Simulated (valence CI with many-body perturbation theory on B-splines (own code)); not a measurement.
The numbers below are computed, except where a source is named.
Th⁴¹⁺: what each term of the Hamiltonian does

Level of theory: valence CI with perturbative core correlation (CI+MBPT): three valence electrons over a frozen Dirac-Fock core [Kr] 4d10, a basis of 8 s, 8 p, 9 d, 9 f, 6 g, 3 h, 2 i functions for each j, with the one-electron correlation potential Σ1, the two-electron term Σ2, the three-electron term Σ3, Breit, model QED; selected CI, second order for the rest (own B-spline code, finite nucleus).

No measured spectrum was set against this ion. As an estimate, large intervals hold to a few tenths of a per cent, small ones and those within an open d or f shell to about a per cent. Core correlation moves these levels by up to 7100 cm⁻¹, and in measured spectra 5 to 20 % of such shifts remained as error; rates that hang on mixing are uncertain with them. Only levels of the ground parity were solved; by the run's estimate the other parity begins above the list, which can be wrong where configurations are misplaced.

Each rung adds one term. CI alone is the Dirac-Coulomb CI over the frozen core; QED comes last and gives the full result, which names the levels. Energies are above (4f5/2^3) J=9/2 on the same rung, in cm⁻¹.

Levels are named by their leading jj configuration (3d3/2^4 stands for four electrons in 3d with j = 3/2), which in mixed levels can hold well under half, so a name can repeat and another be missing. Letters in brackets count levels of one name in rising energy.

| Level | CI alone |
| --- | --- |
| (4f5/2^3) J=3/2 | 56344 |
| (4f5/2^3) J=5/2 | 90297 |
| (4f5/2^2 4f7/2) J=11/2 [a] | 89431 |
| (4f5/2^2 4f7/2) J=9/2 [a] | 121177 |
| (4f5/2^2 4f7/2) J=13/2 | 136798 |
| (4f5/2^2 4f7/2) J=5/2 [a] | 140683 |
| (4f5/2^2 4f7/2) J=3/2 [a] | 141097 |
| (4f5/2^2 4f7/2) J=7/2 [a] | 144051 |
| (4f5/2^2 4f7/2) J=15/2 | 166783 |
| (4f5/2^2 4f7/2) J=7/2 [b] | 167070 |
| (4f5/2^2 4f7/2) J=1/2 | 186696 |
| (4f5/2^2 4f7/2) J=3/2 [b] | 188560 |
| (4f5/2^2 4f7/2) J=11/2 [b] | 190284 |
| (4f5/2^2 4f7/2) J=5/2 [b] | 188961 |
| (4f5/2^2 4f7/2) J=9/2 [b] | 202197 |
| (4f5/2 4f7/2^2) J=13/2 [a] | 208718 |

Q: What do these energies become with core correlation, Breit and QED?

A: (4f5/2^3) J=3/2 54706 (-1639); (4f5/2^3) J=5/2 88058 (-2239); (4f5/2^2 4f7/2) J=11/2 [a] 88597 (-835); (4f5/2^2 4f7/2) J=9/2 [a] 119319 (-1858); (4f5/2^2 4f7/2) J=13/2 133201 (-3597); (4f5/2^2 4f7/2) J=5/2 [a] 138383 (-2299); (4f5/2^2 4f7/2) J=3/2 [a] 140203 (-894); (4f5/2^2 4f7/2) J=7/2 [a] 141496 (-2555); (4f5/2^2 4f7/2) J=15/2 160477 (-6306); (4f5/2^2 4f7/2) J=7/2 [b] 163887 (-3183); (4f5/2^2 4f7/2) J=1/2 183135 (-3562); (4f5/2^2 4f7/2) J=3/2 [b] 184296 (-4263); (4f5/2^2 4f7/2) J=11/2 [b] 184517 (-5768); (4f5/2^2 4f7/2) J=5/2 [b] 184991 (-3970); (4f5/2^2 4f7/2) J=9/2 [b] 196443 (-5755); (4f5/2 4f7/2^2) J=13/2 [a] 205574 (-3144).

Q: How does the ionisation energy move along the ladder, and which term matters most?

A: CI alone 1886.8, + Σ1 1890.7, + Σ2 1897.9, + Σ3 1897.9, + Breit 1897.4, + QED 1897.5 eV. The largest step is Σ2, 7.2 eV. NIST lists 1910 ± 100 eV (theoretical).

Cost: the run behind this took 86 s of wall time on one thread of AMD EPYC 9R14 (Zen 4). The host was shared, so the time is rough.
